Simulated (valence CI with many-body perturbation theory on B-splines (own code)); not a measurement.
Energy levels of Pa28+

Level of theory: valence CI with perturbative core correlation (CI+MBPT): three valence electrons over a frozen Dirac-Fock core [Kr] 4d10 4f14, radial functions for each j: 9 s, 9 p, 8 d, 6 f, 3 g, 1 h, with the one-electron correlation potential Σ1 (screened to all orders), the two-electron term Σ2, the three-electron term Σ3, Breit, model QED; selected single and double excitations, second order for the rest, scaled by the run's own slope (own B-spline code, finite nucleus).

The last digits are not significant, and no measured levels were compared; by estimate large intervals hold to a few tenths of a per cent, small ones and those within an open d or f shell to about a per cent. The list stops below the first excitations out of the core.

Levels 1 to 7 of 7, with energies above the lowest level, (5s^2 5p1/2) J=1/2. "Leading %" is the weight of the configuration and term that name the level; weights of strongly mixed levels are sums over their largest components and can fall short, so below about 35 % the name and the second component can differ from the true leading terms, or belong to a minority configuration. In the jj column 3d3/2^4 stands for four electrons in 3d with j = 3/2. Lifetimes count E1, E2, E3, M1 and M2 decay at the calculated energies, and are blank where another channel may lead or the interval is too uncertain; long ones can be off by a factor of two.

```tsv
No.	Configuration	Term	J	E (cm⁻¹)	Leading %	Lifetime	Second component	Leading jj
1	5s²5p	²P°	1/2	0	100			5s^2 5p1/2 (100 %)
2	5s5p²	⁴P	1/2	521760	56	44.9 ps	29 % 5s5p² ²S	5s 5p1/2^2 (98 %)
3	5s²5p	²P°	3/2	529770	99	672 ns		5s^2 5p3/2 (99 %)
4	5s5p²	⁴P	3/2	988160	90	233 ps	7 % 5s5p² ²D	5s 5p1/2 5p3/2 (99 %)
5	5s5p²	²D	5/2	1029100	59	97.7 ps	40 % 5s5p² ⁴P	5s 5p1/2 5p3/2 (98 %)
6	5s5p²	²D	3/2	1082800	63	3.54 ps	32 % 5s5p² ²P	5s 5p1/2 5p3/2 (97 %)
7	5s5p²	²P	1/2	1090200	70	2.08 ps	28 % 5s5p² ⁴P	5s 5p1/2 5p3/2 (98 %)
```

The ionisation energy to 5s² ¹S0 of the next ion comes out as 902.77 eV (NIST: 920 ± 50 eV (theoretical)). All 7 levels together are meant to be complete up to 1220600 cm⁻¹.

The run behind this needed 90 s of wall time on one thread of Arm Neoverse V1. The host was shared, so the time is rough.
